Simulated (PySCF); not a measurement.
Predicted spectroscopic data

How the numbers were obtained: σ from GIAO-PBE0/pcSseg-1, GFN2-xTB geometry, in PySCF 2.14.0 with density-fitted response routines (no solvent, a single conformation, equivalent nuclei averaged, non-relativistic Hamiltonian).

References, each an isolated molecule treated in the same way: ¹H (σref 31.72) and ¹³C (σref 186.93) vs TMS. Where no couplings were computed, multiplicities follow the n + 1 count of equivalent neighbours, and m marks all less simple cases (inequivalent or close neighbours, rings, F or P nearby). Shifts are as computed. Against solution values, carbons near 30 ppm lie about +3 ppm off and those near 130 ppm about +5 ppm. Of 1211 compounds with measured shifts, 218 miss one by over three times the rms of a fit or turn the order of signals round; such compounds aren't used in these exercises. OH and NH positions are gas-phase values without hydrogen bonding to other molecules.

**1.** `CC(C)c1ccnnn1`, C₆H₉N₃. ¹H NMR (400 MHz, computed): δ 9.08 (d, 1H), 7.05 (d, 1H), 2.73 (sept, 1H), 1.63 (d, 6H). ¹³C{¹H} NMR (computed): δ 173.5, 153.7, 122.2, 41.3, 25.5.

**2.** `C1(C)=NNN=C1C1CC1`, C₆H₉N₃. ¹H NMR (400 MHz, computed): δ 10.37 (br s, 1H), 2.55 (s, 3H), 1.73 (m, 1H), 1.02 (m, 2H), 1.01 (m, 2H). ¹³C{¹H} NMR (computed): δ 154.1 (C), 145.6 (C), 13.6 (CH2), 12.1 (CH3), 8.5 (CH).

**3.** `n1(CC=C)ncc(C)n1`, C₆H₉N₃. ¹H NMR (400 MHz, computed): δ 7.38 (s, 1H), 6.34 (m, 1H), 5.67 (m, 1H), 5.46 (m, 1H), 4.96 (d, 2H), 2.49 (s, 3H). ¹³C{¹H} NMR (computed): δ 149.1 (C), 144.2 (CH), 138.1 (CH), 124.9 (CH2), 61.0 (CH2), 13.1 (CH3).

**4.** SMILES CCc1cnnnc1C, C₆H₉N₃. ¹H NMR (400 MHz, computed): δ 8.93 (s, 1H), 2.92 (s, 3H), 2.56 (q, 2H), 1.21 (t, 3H). ¹³C{¹H} NMR (computed): δ 160.4, 153.3, 138.6, 26.7, 22.1, 17.9.

Timing: 4 timed runs behind this (PBE0/pcSseg-1 NMR shielding; inputs of 18 atoms) took 37 s to 1.8 min of wall time each, on one thread of Arm Neoverse V1 (where recorded). Some hosts were shared, so the times are rough.
